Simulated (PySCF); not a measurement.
These are PBE0-D3(BJ)/def2-TZVP run with PySCF values and carry that method's errors. Isolated molecules, 0 K electronic values unless said otherwise. One relaxed conformer stands for a flexible species; it need not be the lowest. 

Reference species (SMILES): `[C@@H]1([C@@H](C1)C)C` (neutral, multiplicity 1).

```json
{
  "HOMO–LUMO gap": "9.14 eV"
}
```

Changed species: `C(C)CC=C` (C–C–C–C torsion -119°, C–C–C–C torsion -178°).

Q: What does the change do to the HOMO–LUMO gap?

A: the HOMO–LUMO gap decreases by 1.37 eV, to 7.77 eV.
